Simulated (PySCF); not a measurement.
CH8AlP (SMILES P.[CH3][AlH2]), singlet, at a GFN2-xTB geometry (such geometries of metal compounds can be far from the true shape).

PySCF was given this input:
```python
from pyscf import gto, scf, dft, solvent

mol = gto.M(
    atom='''
Al   -0.63182231   -0.18997562    0.81072501
H     0.24253712   -1.40285027    1.32107004
H    -2.00197296   -0.64355305    0.20681078
C    -0.28056921    1.65828207    1.45956267
H    -1.21019449    2.19408379    1.68884174
H     0.26799510    2.29616260    0.75431857
H     0.30662241    1.66198188    2.38688122
P     0.61655423   -0.56779514   -1.35540810
H     1.94500519   -0.84609973   -1.08758871
H     0.82955223   -0.32844541   -2.70623215
H     0.26924729   -1.89436202   -1.52978110
''',
    basis='6-31+g*',
    verbose=4,
)

mf = dft.RKS(mol)
mf.xc = 'pbe'
mf.kernel()
```

**Question.** What is the computed Mulliken (on the basis functions themselves) charges in atom order (PBE/6-31+G* run with PySCF)?

**Answer.** Al1 0.33, H2 -0.12, H3 -0.10, C4 -1.00, H5 0.23, H6 0.22, H7 0.23, P8 -0.10, H9 0.10, H10 0.09, H11 0.11

**Question.** What HOMO energy does PBE/6-31+G* give?

**Answer.** -6.31 eV

**Question.** Give the total energy at the level PBE/6-31+G*.

**Answer.** -626.2561 Eh

**Question.** Estimate the nuclear repulsion energy that PBE/6-31+G* returns for this input.

**Answer.** 143.1112 Eh
